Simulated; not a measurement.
Gas-phase electronic energies from the program, PBE0-D4/def2-TZVP geometries. CBS: MP2 limit from def2 TZ/QZ plus the TZ coupled-cluster correction, frozen cores. Functionals use def2-TZVPP. For Ge outer-core shells are correlated without core-valence functions, which leaves a few kJ/mol of doubt a bond. Scalar relativity is left out up to krypton. One conformer a species, not always the lowest.

Reaction (ligand exchange at the Si–O bond): `CO[Si](O)(O)O[SiH3]` + `[OH][GeH]([OH])[OH]` → `[OH][GeH]([OH])[O][SiH3]` + `CO[Si](O)(O)O`

`CO[Si](O)(O)O[SiH3]`:

Z-matrix (Å, degrees):
```
C
O 1 1.411
H 1 1.094 2 111.2
H 1 1.095 2 111.2 3 -121.4
H 1 1.091 2 108.2 3 119.4
Si 2 1.626 1 124.3 3 57.4
O 6 1.627 2 106.5 1 -171.7
O 6 1.630 2 114.5 1 68.8
O 6 1.620 2 108.5 1 -48.7
H 7 0.958 6 116.7 2 32.6
H 8 0.958 6 117.1 2 77.4
Si 9 1.639 6 142.2 2 151.3
H 12 1.485 9 110.0 6 -81.7
H 12 1.484 9 107.7 6 159.3
H 12 1.485 9 110.9 6 39.5
```

`[OH][GeH]([OH])[OH]`:

Z-matrix (Å, degrees):
```
Ge
O 1 1.772
O 1 1.761 2 102.9
O 1 1.765 2 110.8 3 -118.2
H 1 1.526 2 114.0 3 122.3
H 2 0.960 1 113.5 3 162.6
H 3 0.961 1 110.8 2 -2.2
H 4 0.961 1 112.5 2 74.5
```

`[OH][GeH]([OH])[O][SiH3]`:

Cartesian coordinates in Å:
```
O 0.289 -1.501 1.360
Ge 0.382 -1.185 -0.369
O -0.983 -1.984 -1.147
O 0.173 0.536 -0.693
Si 0.132 1.885 0.241
H -0.615 -1.639 1.657
H 1.742 -1.654 -0.871
H -1.462 -1.382 -1.723
H -0.976 1.814 1.232
H 1.413 2.069 0.973
H -0.094 3.042 -0.661
```

`CO[Si](O)(O)O`:

Z-matrix (Å, degrees):
```
C
O 1 1.410
H 1 1.095 2 111.5
H 1 1.095 2 111.5 3 -121.2
H 1 1.091 2 108.1 3 119.4
Si 2 1.626 1 123.6 3 60.3
O 6 1.632 2 113.0 1 -57.9
O 6 1.632 2 102.4 1 179.8
O 6 1.632 2 113.1 1 57.5
H 7 0.958 6 116.3 2 -59.2
H 8 0.958 6 116.2 2 179.7
H 9 0.958 6 116.3 2 60.0
```

```json
{"level": "ωB97X-V", "ΔE (kcal/mol)": "2.7"}
{"level": "PBE", "ΔE (kcal/mol)": "2.3"}
{"level": "SCS-MP2/def2-QZVPP", "ΔE (kcal/mol)": "2.5"}
{"level": "CCSD/CBS(def2)", "ΔE (kcal/mol)": "2.7"}
```

(1) What does CCSD(T)/CBS give? (Best estimate.)

Largest T1 diagnostic among the species: 0.012.

## Answers

(1) The calculation gave: +2.5 kcal/mol. The listed levels differ from it by 0.2, -0.2, 0.0, 0.2 kcal/mol.

CCSD(T)/CBS has its own doubt, a few kJ/mol and more with outer-core shells, so smaller differences from it don't rank the levels.

Wall times of runs on species here (8 to 15 atoms): PBE0-D4/def2-TZVPP single point (4 runs), 2.5 to 6 s each on 2 to 4 threads, plus one NVIDIA H100 GPU for one of the runs; MP2/def2-QZVPP single point (4 runs), 4.8 to 27 s each on 2 to 4 threads, plus one NVIDIA H100 GPU for 2 of the runs; PBE0-D4/def2-TZVP relaxation (4 runs), 21 s to 2.6 min each on 2 to 4 threads, plus one NVIDIA H100 GPU for 2 of the runs; PBE0-D4/def2-TZVP vibrational analysis (2 runs), 1.7 to 3.2 min each on 2 to 4 threads. They ran on AMD EPYC 7R13 or Arm Neoverse V2 (where recorded). Some hosts and some GPUs were shared, so the times are rough. The program was a development build.
